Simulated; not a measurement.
Values are calculated unless marked as measured or tabulated.
Db LXXXII, configuration [Ar] 3d6. Level of theory: non-relativistic Kohn-Sham, TPSS, spin-polarised, spherical densities, point nucleus; open shells are filled with parallel spins first (spin-orbit coupling, left out, can overturn this in heavy ions); meta-GGA in the generalised Kohn-Sham scheme; relativity is left out, which matters for an element this heavy (a radial shooting solver on a logarithmic mesh with Libxc functionals).

Radial electron density D(r) = 4 pi r^2 rho(r):

r (bohr)  D(r) (e/bohr)  spin D(r)
0.000863          6.520  -0.000221
0.000973          8.099  -0.000274
0.001088          9.890  -0.000334
0.001227          12.21  -0.000413
0.001384          15.02  -0.000507
0.00156           18.40  -0.000621
0.001745          22.15  -0.000746
0.001967          26.87  -0.000903
0.002218          32.41   -0.00109
0.002501          38.84   -0.00130
0.002797          45.67   -0.00152
0.003154          53.88   -0.00178
0.003556          62.98   -0.00205
0.004009          72.85   -0.00233
0.004485          82.57   -0.00256
0.005056          93.25   -0.00274
0.005701          103.8   -0.00277
0.006428          113.7   -0.00249
0.007247          122.4   -0.00165
0.008106          128.9  0.0000535
0.00914           133.7    0.00367
0.01031           136.0     0.0106
0.01162           135.7     0.0236
0.013             133.5     0.0454
0.01465           130.1     0.0869
0.01652           126.9      0.161
0.01863           125.5      0.290
0.02083           127.2      0.493
0.02349           133.3      0.853
0.02649           143.8       1.44
0.02986           157.2       2.37
0.0334            169.9       3.69
0.03766           180.1       5.74
0.04246           183.5       8.64
0.04788           178.2       12.5
0.05355           165.9       17.0
0.06038           148.7       22.5
0.06808           132.6       28.3
0.07676           123.1       33.7
0.08654           122.3       37.4
0.0968            126.9       38.7
0.1091            131.2       37.1
0.1231            127.7       32.3
0.1387            112.5       25.5
0.1552            89.21       18.3
0.175             60.56       11.4
0.1973            34.97       6.12
0.2224            16.89       2.79
0.2488            7.164       1.14
0.2805            2.314      0.356
0.3163           0.5858     0.0884
0.3566           0.1128     0.0169
0.3989          0.01841    0.00277
0.4497         0.001898   0.000290
0.5071        0.0001336  0.0000210

D(r) has 3 maxima, at r = 0.0108, 0.0421, 0.112 bohr, and minima at 0.0186, 0.0825 bohr, inside which lie 1.94, 11.60 electrons.

Run time: the run behind this took 0.1 s on one thread (processor not recorded).
